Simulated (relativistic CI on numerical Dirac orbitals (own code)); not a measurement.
## Calculated levels, Ts⁸⁹⁺

Method of calculation: Dirac-Coulomb-Breit CI, separate exchange-only KLI orbitals for each configuration, QED by a radiative potential, unscaled Slater integrals (own radial code, finite nucleus).

CI space (outside the closed core [Ne] 3s2): 3p6.3d10, 3p6.3d9.4s, 3p6.3d9.4p, 3p6.3d9.4d, 3p6.3d8.4s2, 3p5.3d10.4s, 3p6.3d9.4f, 3p6.3d8.4s.4p, 3p5.3d10.4p, 3p6.3d8.4s.4d, 3p6.3d8.4p2, 3p6.3d9.5s, 3p5.3d9.4s2, 3p5.3d10.4d, 3p6.3d9.5p, 3p6.3d8.4p.4d. Levels of other configurations are missing.

```csv
No.,Configuration,Term,J,E (eV),%,Next component (%),Landé g,Lifetime (s)
1,3p6.3d10,1S,0,0.00,100,,,
2,3p6.3d9.4s,3D,3,4190.65,100,,1.303,
3,3p6.3d9.4s,1D,2,4195.15,59,41 3D,1.035,7.49e-12
4,3p6.3d9.4p,3P°,2,4403.95,49,35 3D°,1.259,8.46e-12
5,3p6.3d9.4p,3F°,3,4405.30,45,33 1F°,1.080,8.45e-12
6,3p6.3d9.4s,3D,1,4773.11,100,,0.461,6.21e-10
7,3p6.3d9.4s,3D,2,4775.23,59,41 1D,1.066,8.25e-12
8,3p6.3d9.4p,3F°,2,4984.73,75,20 1D°,0.732,8.46e-12
9,3p6.3d9.4p,3D°,1,4993.52,50,33 1P°,0.798,8.94e-15
10,3p5.3d10.4s,3P°,2,5497.60,99,,1.465,8.47e-14
11,3p5.3d10.4s,1P°,1,5504.64,66,33 3P°,1.129,2.90e-15
12,3p6.3d9.4p,3F°,4,5698.88,100,,1.224,2.19e-14
13,3p6.3d9.4p,1D°,2,5705.23,47,41 3P°,1.182,2.00e-14
14,3p6.3d9.4p,1P°,1,5708.58,59,30 3P°,1.064,8.04e-15
15,3p6.3d9.4p,3D°,3,5709.05,71,27 1F°,1.212,2.15e-14
16,3p5.3d10.4p,3P,1,5709.44,49,30 3S,1.469,1.07e-13
17,3p5.3d10.4p,3D,2,5714.02,50,33 1D,1.133,7.61e-14
18,3p6.3d9.4d,3P,1,5995.98,49,34 3S,1.481,1.69e-14
19,3p6.3d9.4d,3G,4,5997.29,50,40 1G,1.022,1.94e-14
20,3p6.3d9.4d,3D,2,6003.42,50,26 3P,1.144,1.79e-14
21,3p6.3d9.4d,3F,3,6005.61,50,23 1F,1.057,1.90e-14
22,3p6.3d9.4d,1P,1,6213.49,56,27 3S,1.163,4.00e-13
23,3p6.3d9.4d,3G,5,6216.20,100,,1.176,3.78e-13
24,3p6.3d9.4d,3D,3,6224.78,61,36 1F,1.175,3.71e-13
25,3p6.3d9.4d,1D,2,6227.64,48,44 3P,1.171,2.75e-13
26,3p6.3d9.4d,3F,4,6228.21,80,20 1G,1.177,3.65e-13
27,3p6.3d9.4p,3P°,0,6277.00,100,,,2.20e-14
28,3p6.3d9.4p,3F°,3,6284.02,53,40 1F°,1.040,2.18e-14
29,3p6.3d9.4p,3P°,1,6284.25,52,41 3D°,1.031,1.61e-14
30,3p6.3d9.4d,3P,0,6285.29,58,42 1S,,2.12e-13
```

Energies count from the lowest computed level; ° marks odd parity; lifetimes are radiative, by E1, M1, E2, M2, E3 decay to levels of this space only; some are left blank where a channel outside the calculation adds to the decay or the decay crosses a small, uncertain gap.

The mean weight of the leading LS term, summed over parents, in these 30 levels is 66 %, and that of the leading jj configuration (from the same eigenvectors) 100 %, so jj coupling describes them better and the LS labels are nominal.

At this charge energies of transitions that change n are usually good to better than 1 %, and those within a shell (Δn = 0) to a few per cent.

LS names give the leading component of a level, which can be under half, so a name can repeat, a term be missing and a line seem to break the LS rules.

The run behind this took 1.4 s on one thread (processor not recorded).
